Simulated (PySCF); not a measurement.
Basis-set dependence of population analyses: `FC(Cl)(Cl)[C@@H]1CO1`

C3H3Cl2FO.
Atom-mapped SMILES: `[F:1][C:2]([Cl:3])([Cl:4])[C@@H:5]1[CH2:6][O:7]1` (hydrogens: H8 on C5; H9, H10 on C6)

Cartesian coordinates in Å at the PBE0-D3(BJ)/def2-SVP level; atoms count from 1:
```
atom  x, y, z in Å
F1    -1.837   -0.476   -1.296
C2    -1.190   -0.049   -0.202
Cl3   -1.415    1.700   -0.068
Cl4   -1.893   -0.872    1.212
C5     0.269   -0.438   -0.296
C6     1.325    0.279    0.407
O7     1.129    0.414   -0.988
H8     0.370   -1.514   -0.501
H9     2.220   -0.273    0.713
H10    1.067    1.160    1.006
```

PBE0 throughout (PySCF), one geometry, spherical d and f functions. The structure is a single PBE0-D3(BJ)/def2-SVP conformer in the gas phase; no vibrational or solvent corrections. The first 7 of 10 kinds of atom are listed.

Mulliken charges (e):

```json
{"basis": "STO-3G", "functions": "46", "F1": "-0.037", "C2": "+0.173", "Cl3": "-0.102", "Cl4": "-0.118", "C5": "-0.007", "C6": "-0.083", "O7": "-0.160"}
{"basis": "6-31G", "functions": "77", "F1": "-0.245", "C2": "-0.254", "Cl3": "+0.182", "Cl4": "+0.147", "C5": "+0.073", "C6": "-0.131", "O7": "-0.427"}
{"basis": "pcSseg-0", "functions": "77", "F1": "-0.288", "C2": "-0.160", "Cl3": "+0.144", "Cl4": "+0.103", "C5": "+0.076", "C6": "-0.103", "O7": "-0.581"}
{"basis": "6-31G*", "functions": "112", "F1": "-0.265", "C2": "+0.091", "Cl3": "+0.042", "Cl4": "+0.023", "C5": "+0.049", "C6": "-0.151", "O7": "-0.414"}
{"basis": "cc-pVDZ", "functions": "121", "F1": "-0.138", "C2": "+0.025", "Cl3": "-0.005", "Cl4": "-0.023", "C5": "+0.067", "C6": "+0.118", "O7": "-0.239"}
{"basis": "def2-SVP", "functions": "121", "F1": "-0.163", "C2": "+0.205", "Cl3": "-0.054", "Cl4": "-0.073", "C5": "+0.021", "C6": "+0.151", "O7": "-0.306"}
{"basis": "aug-cc-pVDZ", "functions": "196", "F1": "-0.486", "C2": "-0.013", "Cl3": "-0.045", "Cl4": "-0.040", "C5": "+1.436", "C6": "+0.884", "O7": "-0.618"}
{"basis": "6-311+G(2d,p)", "functions": "223", "F1": "-0.184", "C2": "+0.681", "Cl3": "-0.090", "Cl4": "-0.183", "C5": "-0.021", "C6": "-0.357", "O7": "-0.279"}
{"basis": "def2-TZVP", "functions": "247", "F1": "-0.131", "C2": "+0.278", "Cl3": "-0.067", "Cl4": "-0.086", "C5": "-0.056", "C6": "-0.058", "O7": "-0.283"}
{"basis": "cc-pVTZ", "functions": "260", "F1": "-0.134", "C2": "+0.265", "Cl3": "-0.077", "Cl4": "-0.095", "C5": "-0.015", "C6": "-0.039", "O7": "-0.242"}
{"basis": "IGLO-III", "functions": "293", "F1": "-0.177", "C2": "-0.067", "Cl3": "+0.090", "Cl4": "+0.068", "C5": "+0.126", "C6": "-0.114", "O7": "-0.254"}
{"basis": "pcSseg-2", "functions": "308", "F1": "-0.221", "C2": "+0.442", "Cl3": "-0.092", "Cl4": "-0.105", "C5": "-0.016", "C6": "+0.157", "O7": "-0.382"}
```

IAO charges (e):

```json
{"basis": "STO-3G", "functions": "46", "F1": "-0.064", "C2": "+0.109", "Cl3": "-0.043", "Cl4": "-0.058", "C5": "-0.059", "C6": "-0.144", "O7": "-0.186"}
{"basis": "6-31G", "functions": "77", "F1": "-0.229", "C2": "+0.236", "Cl3": "-0.022", "Cl4": "-0.046", "C5": "+0.009", "C6": "-0.110", "O7": "-0.353"}
{"basis": "pcSseg-0", "functions": "77", "F1": "-0.216", "C2": "+0.224", "Cl3": "-0.024", "Cl4": "-0.046", "C5": "+0.011", "C6": "-0.095", "O7": "-0.358"}
{"basis": "6-31G*", "functions": "112", "F1": "-0.247", "C2": "+0.284", "Cl3": "-0.035", "Cl4": "-0.059", "C5": "+0.036", "C6": "-0.079", "O7": "-0.370"}
{"basis": "cc-pVDZ", "functions": "121", "F1": "-0.249", "C2": "+0.295", "Cl3": "-0.039", "Cl4": "-0.062", "C5": "+0.035", "C6": "-0.082", "O7": "-0.366"}
{"basis": "def2-SVP", "functions": "121", "F1": "-0.253", "C2": "+0.292", "Cl3": "-0.035", "Cl4": "-0.056", "C5": "+0.040", "C6": "-0.073", "O7": "-0.372"}
{"basis": "aug-cc-pVDZ", "functions": "196", "F1": "-0.263", "C2": "+0.300", "Cl3": "-0.035", "Cl4": "-0.058", "C5": "+0.039", "C6": "-0.083", "O7": "-0.386"}
{"basis": "6-311+G(2d,p)", "functions": "223", "F1": "-0.264", "C2": "+0.292", "Cl3": "-0.030", "Cl4": "-0.054", "C5": "+0.039", "C6": "-0.083", "O7": "-0.388"}
{"basis": "def2-TZVP", "functions": "247", "F1": "-0.266", "C2": "+0.297", "Cl3": "-0.031", "Cl4": "-0.054", "C5": "+0.040", "C6": "-0.082", "O7": "-0.387"}
{"basis": "cc-pVTZ", "functions": "260", "F1": "-0.263", "C2": "+0.301", "Cl3": "-0.035", "Cl4": "-0.058", "C5": "+0.039", "C6": "-0.084", "O7": "-0.384"}
{"basis": "IGLO-III", "functions": "293", "F1": "-0.266", "C2": "+0.290", "Cl3": "-0.027", "Cl4": "-0.050", "C5": "+0.040", "C6": "-0.084", "O7": "-0.389"}
{"basis": "pcSseg-2", "functions": "308", "F1": "-0.265", "C2": "+0.296", "Cl3": "-0.031", "Cl4": "-0.054", "C5": "+0.039", "C6": "-0.082", "O7": "-0.387"}
```

Hirshfeld charges (e):

```
        basis  functions      F1      C2     Cl3     Cl4      C5      C6      O7
       STO-3G         46  -0.007  +0.266  -0.151  -0.168  +0.032  +0.025  -0.106
        6-31G         77  -0.080  +0.160  -0.038  -0.063  +0.006  -0.002  -0.164
     pcSseg-0         77  -0.080  +0.157  -0.025  -0.054  -0.002  -0.006  -0.153
       6-31G*        112  -0.067  +0.166  -0.048  -0.073  +0.009  -0.003  -0.153
      cc-pVDZ        121  -0.061  +0.149  -0.033  -0.058  -0.005  -0.014  -0.134
     def2-SVP        121  -0.076  +0.153  -0.020  -0.046  -0.008  -0.015  -0.145
  aug-cc-pVDZ        196  -0.080  +0.133  -0.008  -0.032  -0.018  -0.022  -0.148
6-311+G(2d,p)        223  -0.081  +0.128  -0.008  -0.032  -0.016  -0.016  -0.151
    def2-TZVP        247  -0.078  +0.136  -0.013  -0.038  -0.013  -0.019  -0.148
      cc-pVTZ        260  -0.072  +0.139  -0.020  -0.044  -0.011  -0.019  -0.143
     IGLO-III        293  -0.086  +0.131  +0.003  -0.023  -0.020  -0.024  -0.151
     pcSseg-2        308  -0.081  +0.136  -0.009  -0.034  -0.015  -0.022  -0.149
```

Problem. Which scheme is steadiest as the basis changes?

Solution. Largest range over the bases for any column: Hirshfeld 0.15 e, IAO 0.20 e, Mulliken 1.49 e. Hirshfeld charges move least and Mulliken charges most, counted in e. Without the minimal STO-3G basis the ranges are Hirshfeld 0.05, IAO 0.08, Mulliken 1.49 e.

Problem. How much do the charges still move between the two largest bases, IGLO-III and pcSseg-2?

Solution. At most, over all atoms: Mulliken 0.509 e, IAO 0.006 e, Hirshfeld 0.012 e.

Problem. What do the same runs give for the total energy, the frontier levels and the dipole moment?

Solution. 
```csv
basis,energy (Eh),HOMO (eV),LUMO (eV),μ (D)
STO-3G,-1197.0812,-5.71,2.79,1.95
6-31G,-1210.7419,-8.58,-0.35,2.77
pcSseg-0,-1209.1547,-8.80,-0.26,2.82
6-31G*,-1210.8795,-8.42,-0.22,2.23
cc-pVDZ,-1210.9523,-8.41,-0.04,2.15
def2-SVP,-1210.4176,-8.47,0.26,2.19
aug-cc-pVDZ,-1210.9827,-8.65,-0.51,2.22
"6-311+G(2d,p)",-1211.0418,-8.67,-0.60,2.29
def2-TZVP,-1211.0738,-8.61,-0.31,2.19
cc-pVTZ,-1211.0742,-8.58,-0.27,2.16
IGLO-III,-1211.0681,-8.60,-0.30,2.22
pcSseg-2,-1211.0895,-8.68,-0.39,2.29
```

The dipole is fixed by the density alone, so its range of 0.87 D shows that the density itself changes with the basis, not only its division among atoms.

Run times: 12 timed runs behind this (inputs of 10 atoms) needed 3.4 to 76 s of wall time each (median 27 s), on one thread of Arm Neoverse N1 or Arm Neoverse V2. For example: PBE0/STO-3G NMR shielding, 3.4 s; PBE0/pcSseg-0 NMR shielding, 9.8 s; PBE0/6-31G* NMR shielding, 16 s; PBE0/6-311+G(2d,p) NMR shielding, 41 s; PBE0/cc-pVTZ NMR shielding, 56 s; PBE0/pcSseg-2 NMR shielding, 76 s. The times give a sense of scale, and aren't a controlled comparison. The hosts were shared with other jobs.
